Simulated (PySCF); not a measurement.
## C₆ coefficients of unlike pairs at PBE0

Calculated with PySCF 2.14 from the dipole response of each species, C₆(A,B) = (3/π) ∫ α_A(iu) α_B(iu) du, in atomic units, from isotropic polarisabilities. For ions this is the dispersion term alone; charge-induced terms of lower order in 1/R come first.

| species | configuration | basis | relativity | α (bohr³) | C₆ (like pair) |
| --- | --- | --- | --- | --- | --- |
| P⁺ | [Ne] 3s2 3p2 (3P) | aug-cc-pV(T+d)Z (6s5p4d2f) | none | 14.35 | 74.12 |
| Rn | [Rn] (1S) | aug-cc-pVQZ-DK3 (10s9p7d4f2g) | spin-free X2C | 34.23 | 418.2 |
| As⁺ | [Ar] 3d10 4s2 4p2 (3P) | aug-cc-pVQZ-DK (8s7p5d3f2g) | spin-free X2C | 16.63 | 100.4 |
| V³⁺ | [Ar] 3d2 (3F) | aug-cc-pwCVTZ-DK (10s9p7d4f3g) | spin-free X2C | 2.227 | 5.716 |

Question: Estimate C₆ for As⁺ with P⁺.

Answer: The integral gives 86.22. The combination rule 2 C_A C_B / (C_A α_B/α_A + C_B α_A/α_B) gives 86.27 and the geometric mean 86.27.

No spin-orbit coupling is included.

The other pairs:

```
    pair     C₆
 V³⁺, Rn  42.70
 V³⁺, P⁺  17.49
 As⁺, Rn  204.8
V³⁺, As⁺  20.62
  Rn, P⁺  175.8
```
